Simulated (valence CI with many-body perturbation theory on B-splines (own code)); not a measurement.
Hyperfine factors and g values of Sg⁶⁴⁺

Calculated by configuration interaction combined with many-body perturbation theory (CI+MBPT): six valence electrons over a frozen Dirac-Fock core [Kr], a basis of 7 s, 7 p, 8 d, 6 f, 4 g, 1 h functions for each j, with the one-electron correlation potential Σ1, the two-electron term Σ2, the three-electron term Σ3, Breit, model QED; selected CI, second order for the rest, scaled by the run's own slope (own B-spline code, finite nucleus).

The last digits are not significant, and no measured levels were compared; by estimate large intervals hold to a few tenths of a per cent, small ones and those within an open d or f shell to about a per cent. Among the levels kept, up to 610 cm⁻¹ of a level comes from second order outside the variational space, and about a tenth of that is noise between levels of different J, which matters for small intervals. The list stops below the first excitations out of the core. Only levels of the ground parity were solved; by the run's estimate the other parity begins above the list, which can be wrong where configurations are misplaced.

A/g_I is the dipole constant over the nuclear g factor μ/I (μ in nuclear magnetons, uniformly magnetised nucleus), B/Q the quadrupole constant per barn. Both hold the static response of the core; the bare values leave it out. Large factors of s and p1/2 electrons are usually good to 5 to 10 %; those of open d and f shells near neutrality can be off by tens of per cent, and small factors of p3/2, d and f electrons come from cancelling terms and can be off by a factor of two or in sign, in half-filled shells by more. B is blank for J = 1/2, where it vanishes, and for nearly pure S terms. Energies count from the lowest level. Levels with J = 0 are left out.

Levels are named by their leading jj configuration (3d3/2^4 stands for four electrons in 3d with j = 3/2), which in mixed levels can hold well under half, so a name can repeat and another be missing. Letters in brackets count levels of one name in rising energy.

| Level | E (cm⁻¹) | g | A/g_I (MHz) | A/g_I bare | B/Q (MHz/b) | B/Q bare |
| --- | --- | --- | --- | --- | --- | --- |
| (4d3/2^4 4d5/2^2) J=4 | 0 | 1.207 | 39400 | 41800 | 76700 | 73400 |
| (4d3/2^4 4d5/2^2) J=2 | 41009 | 1.218 | 38900 | 41500 | -51400 | -49100 |
| (4d3/2^3 4d5/2^3) J=3 [a] | 909360 | 1.302 | 22000 | 25300 | -7760 | -7970 |
| (4d3/2^3 4d5/2^3) J=4 [a] | 911440 | 1.187 | 40700 | 42800 | 79900 | 77600 |
| (4d3/2^3 4d5/2^3) J=1 [a] | 935250 | 1.198 | 44700 | 47200 | -25500 | -24100 |
| (4d3/2^3 4d5/2^3) J=5 | 955000 | 1.128 | 52000 | 53600 | 47500 | 46200 |
| (4d3/2^3 4d5/2^3) J=6 | 957970 | 1.093 | 59600 | 60900 | -94700 | -92000 |
| (4d3/2^3 4d5/2^3) J=2 [a] | 990770 | 1.010 | 72700 | 73200 | -54200 | -51600 |
| (4d3/2^3 4d5/2^3) J=3 [b] | 1000200 | 1.069 | 63500 | 64600 | -2160 | -2970 |
| (4d3/2^3 4d5/2^3) J=1 [b] | 1072100 | 1.294 | 16000 | 18800 | 57000 | 54600 |
| (4d3/2^3 4d5/2^3) J=4 [b] | 1075300 | 1.050 | 67200 | 68200 | -85100 | -82600 |
| (4d3/2^3 4d5/2^3) J=3 [c] | 1079600 | 1.054 | 66700 | 67700 | -94100 | -90200 |
| (4d3/2^3 4d5/2^3) J=2 [b] | 1081900 | 1.117 | 54300 | 55800 | 119000 | 115000 |
| (4d3/2^2 4d5/2^4) J=2 | 1846500 | 1.412 | -524 | 3630 | -29600 | -28500 |
| (4d3/2^2 4d5/2^4) J=4 | 1877300 | 1.108 | 55100 | 56400 | 31300 | 31100 |

Run time: the calculation behind this took 16 min of wall time on one thread of Intel Xeon at 2.3 GHz. The host was shared, so the time is rough.
